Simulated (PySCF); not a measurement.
The same groups moved round the core (styrene trifluoromethyl). Gas-phase values, no solvent. One relaxed conformer stands for each flexible species; it need not be the lowest. Strings in code marks are SMILES.

Level of theory: ωB97X-D3(BJ)/def2-TZVP // PBE0-D3(BJ)/def2-SVP in PySCF. Delta-SCF ions had no search for a lower state. Excitations are Tamm–Dancoff values on a coarser integration grid. The basis has no diffuse functions, so Rydberg states are missing or too high.

```
species                                           S1–T1 gap (TDA) (eV)  T1 excitation (TDA) (eV)  vertical ionisation energy (Delta-SCF) (eV)  HOMO–LUMO gap (eV)  S1 oscillator strength
------------------------------------------------  --------------------  ------------------------  -------------------------------------------  ------------------  ----------------------
`C=Cc1ccc(C(F)(F)F)cc1` (C–C–C–C torsion 179°)                    1.89                      3.32                                         8.87                9.48                   0.060
`C=Cc1ccccc1C(F)(F)F` (C–C–C–C torsion 27°)                       1.78                         ?                                         8.89                9.71                   0.032
`FC(F)(F)/C=C/c1ccccc1` (C–C–C–C torsion 180°)                    1.88                      3.33                                         8.91                   ?                       ?
`c1ccc(/C=C\C(F)(F)F)cc1` (C–C–C–C torsion 152°)                  1.81                      3.45                                            ?                   ?                   0.008
```

**Question.** Complete the blanks.

**Answer.** 
- `C=Cc1ccccc1C(F)(F)F` (C–C–C–C torsion 27°), T1 excitation (TDA) (eV): 3.48
- `FC(F)(F)/C=C/c1ccccc1` (C–C–C–C torsion 180°), HOMO–LUMO gap (eV): 9.49
- `FC(F)(F)/C=C/c1ccccc1` (C–C–C–C torsion 180°), S1 oscillator strength: 0.067
- `c1ccc(/C=C\C(F)(F)F)cc1` (C–C–C–C torsion 152°), vertical ionisation energy (Delta-SCF) (eV): 8.93
- `c1ccc(/C=C\C(F)(F)F)cc1` (C–C–C–C torsion 152°), HOMO–LUMO gap (eV): 9.63
